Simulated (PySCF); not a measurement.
## Correlation energy of Lu²⁺ (lutetium, charge +2)

[Xe] 4f14 6s1, 2S determinant. Computed with PySCF 2.14 in cc-pVTZ-X2C (10s9p7d5f3g1h, 145 functions), with the spin-free X2C one-electron Hamiltonian (Gaussian nucleus). Frozen: [Kr] 4d10; 23 electrons correlated.

```
  level  correlation energy (mhartree)
   CCSD                        -1155.7
    (T)                         -40.12
CCSD(T)                        -1195.8
```

Diagnostics: T1 = 0.012, D1 = 0.0449, largest double amplitude 0.019.

Cost of the coupled-cluster step: 130 s of wall time on 2 threads of AMD EPYC 9R45 96-Core Processor (shared host), for 23 correlated electrons.
